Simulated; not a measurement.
A set of 12 reactions (substitution), with CCSD(T)/CBS values in kJ/mol:

```tsv
reaction	ΔE
`C=CCOC=O` + `S=CS` → `O=CSC=S` + `C=CCO`	43.5
`[OH][GaH][CH2][SiH3]` + CH₃OH → `CO[CH2][GaH][OH]` + SiH₄	108.0
`CCBBO` + `C=C(N)I` → `C=C(I)NC` + `CBBO`	12.2
`O=CCOCF` + `C=C(O)S` → `C=C(O)SCF` + `O=CCO`	-20.2
`CC(C)CCS` + NH₃ → `NCCS` + `CCC`	39.0
`CNC(C)=N` + `N=C(O)O` → `CN=C(O)O` + `CNC=N`	54.9
`C[N](C)[InH2]` + `C[SiH2]O` → `CO[SiH2]C` + `C[NH][InH2]`	31.1
`FCSC[SiH3]` + `OBF` → `FBOCF` + `[SiH3]CS`	26.5
`C[O][Ga]([F])[SH]` + `OC[SeH]` → `C[Se]CO` + `[OH][Ga]([F])[SH]`	-69.3
`FC1C=CC1` + HI → `IC1C=CC1` + H–F	-46.6
`[CH3][Ga]([F])[SH]` + `[OH][In]([OH])[OH]` → `C[O][In]([OH])[OH]` + `[F][GaH][SH]`	110.0
`C=CCOC=O` + `CC(=O)O` → `C=CCOC(C)=O` + `O=CO`	0.3
```

Computed with an electronic-structure code on PBE0-D4/def2-TZVP structures; ΔE is electronic, products minus reactants. CCSD(T)/CBS is the MP2 limit (def2-TZVPP, def2-QZVPP) plus CCSD(T) − MP2 in def2-TZVPP, frozen cores. This one scheme is used for every species. DFT in def2-TZVPP. B3LYP here is the variant with VWN-RPA as its local correlation; programs differ in this. Elements past krypton have def2 core potentials. For Ga, I, In, Se outer-core shells are correlated without core-valence functions, which leaves a few kJ/mol of doubt a bond. Scalar relativity is left out up to krypton. Each species was taken in one conformer, which may not be the lowest.

Q: Give the mean, mean absolute and largest difference (level minus CCSD(T)/CBS, kJ/mol) for: r2SCAN-D4, B3LYP-D4, ωB97M-V, PBE0, B3LYP, HF/def2-TZVPP, SCS-MP2/def2-TZVPP, CCSD(T)/def2-TZVPP, HF/def2-QZVPP, MP2/def2-QZVPP, SCS-MP2/def2-QZVPP, HF/CBS(def2), MP2/CBS(def2), CCSD/CBS(def2). (Estimate.)

A: Computed: 
| level | mean | mean absolute | largest |
| --- | --- | --- | --- |
| r2SCAN-D4 | -0.4 | 4.7 | 18.8 |
| B3LYP-D4 | -1.9 | 6.7 | 17.0 |
| ωB97M-V | 0.6 | 4.9 | 22.1 |
| PBE0 | -0.9 | 5.7 | 20.0 |
| B3LYP | -1.9 | 10.1 | 28.5 |
| HF/def2-TZVPP | 0.9 | 16.7 | 41.1 |
| SCS-MP2/def2-TZVPP | -0.8 | 2.7 | 5.5 |
| CCSD(T)/def2-TZVPP | 0.1 | 3.5 | 9.6 |
| HF/def2-QZVPP | 0.8 | 16.8 | 40.6 |
| MP2/def2-QZVPP | -0.4 | 4.8 | -15.9 |
| SCS-MP2/def2-QZVPP | -0.9 | 1.5 | -3.3 |
| HF/CBS(def2) | 0.8 | 16.8 | 40.5 |
| MP2/CBS(def2) | -0.4 | 6.2 | -19.8 |
| CCSD/CBS(def2) | 0.7 | 2.2 | 5.9 |

The largest T1 diagnostic in the set is 0.019, for `O=CSC=S` (customary mark 0.02).

CCSD(T)/CBS is a level of theory with its own doubt, and the functionals carry their triple-zeta basis error, so these figures describe this set and don't rank the functionals.

Wall-clock times of runs on species here (2 to 18 atoms): PBE0-D4/def2-TZVPP single point (47 runs), 0.15 to 7.5 s each on 2 to 4 threads, plus one NVIDIA H100 GPU for 2 of the runs; B97M-V/def2-TZVPP single point (33 runs), 0.45 to 19 s each on 2 to 4 threads, plus one NVIDIA H100 GPU for one of the runs; MP2/def2-QZVPP single point (35 runs), 3.7 to 37 s each on 2 to 4 threads, plus one NVIDIA H100 GPU for 4 of the runs; PBE0-D4/def2-TZVP vibrational analysis (32 runs), 1.2 s to 4.6 min each on 2 to 4 threads, plus one NVIDIA H100 GPU for one of the runs. They ran on various AMD EPYC, Arm Neoverse and Intel Xeon processors (where recorded). Some hosts and some GPUs were shared with other jobs. The program was a development build.
